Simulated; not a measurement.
`CCO[SiH2]C` + `BS` → `BS[SiH2]C` + `CCO`  (ligand exchange at the Si–O bond)

Program: an electronic-structure code. Geometries: PBE0-D4/def2-TZVP. ΔE: electronic, gas phase. CCSD(T)/CBS is the MP2 limit (def2-TZVPP, def2-QZVPP) plus CCSD(T) − MP2 in def2-TZVPP, frozen cores. This one scheme is used for every species. DFT in def2-TZVPP. B3LYP here is the variant with VWN-RPA as its local correlation; programs differ in this. HSE06 is defined as in plane-wave codes. Each species was taken in one conformer, which may not be the lowest.

```
             level  ΔE (kJ/mol)  difference from CCSD(T)/CBS
       LDA (SPW92)         38.0                         -3.8
            PBE-D4         31.7                        -10.1
         revPBE-D4         30.8                        -11.0
           BLYP-D4         45.3                          3.5
         r2SCAN-D4         41.7                         -0.1
            B97M-V         46.5                          4.7
           PBE0-D4         33.8                         -8.0
        r2SCANh-D4         41.6                         -0.2
        r2SCAN0-D4         41.5                         -0.3
          BHLYP-D4         49.8                          8.0
      CAM-B3LYP-D4         52.6                         10.8
           ωB97X-V         44.1                          2.3
           ωB97M-V         44.2                          2.4
            B2PLYP         47.8                          6.0
          PBE-QIDH         38.4                         -3.4
               PBE         32.8                         -9.0
            revPBE         31.2                        -10.6
              BLYP         47.7                          5.9
            r2SCAN         41.5                         -0.3
              PBE0         34.7                         -7.1
             B3LYP         48.7                          6.9
           r2SCANh         41.4                         -0.4
           r2SCAN0         41.4                         -0.4
             HSE06         34.4                         -7.4
             BHLYP         52.9                         11.1
         CAM-B3LYP         53.6                         11.8
           LC-ωPBE         40.2                         -1.6
RPA@PBE/def2-TZVPP         48.1                          6.3
       HF/def2-SVP         50.8                          9.0
      MP2/def2-SVP         44.6                          2.8
     CCSD/def2-SVP         47.6                          5.8
  CCSD(T)/def2-SVP         46.7                          4.9
     HF/def2-TZVPP         57.8                         16.0
    MP2/def2-TZVPP         42.1                          0.3
SCS-MP2/def2-TZVPP         47.1                          5.3
CCSD(T)/def2-TZVPP         45.0                          3.2
     HF/def2-QZVPP         58.9                         17.1
SCS-MP2/def2-QZVPP         45.4                          3.6
      HF/CBS(def2)         59.1                         17.3
     MP2/CBS(def2)         38.9                         -2.9
       CCSD(T)/CBS         41.8                            0
```

Largest T1 diagnostic among the species: 0.015.

From BLYP to BHLYP (50 % exact exchange), in def2-TZVPP and without D4, ΔE moves by +5.2 kJ/mol. At CCSD(T), def2-SVP lies +4.9 kJ/mol from the extrapolated value and def2-TZVPP +3.2 kJ/mol. In def2-TZVPP, CCSD(T) changes the Hartree–Fock value by −12.8 kJ/mol (the triples alone add −2.7 kJ/mol) and MP2 changes it by −15.7 kJ/mol.

CCSD(T)/CBS has its own doubt, a few kJ/mol and more with outer-core shells, so smaller differences from it don't rank the levels.

Wall times of runs on species here (5 to 15 atoms): BLYP-D4/def2-TZVPP single point (4 runs), 0.55 to 2.4 s each on 2 to 4 threads; CCSD(T)/def2-SVP single point (4 runs), 0.3 to 7.5 s each on 2 to 4 threads; r2SCAN-D4/def2-TZVPP single point (4 runs), 1.2 to 4.6 s each on 2 to 4 threads; r2SCAN0-D4/def2-TZVPP single point (4 runs), 1.1 to 5 s each on 2 to 4 threads; CCSD(T)/def2-QZVPP single point, 12 s on 2 threads; CCSD(T)/def2-TZVPP single point (4 runs), 1.5 s to 9.2 min each on 2 to 4 threads. They ran on various AMD EPYC and Intel Xeon processors (where recorded). Some hosts were shared, so the times are rough. The program was a development build.
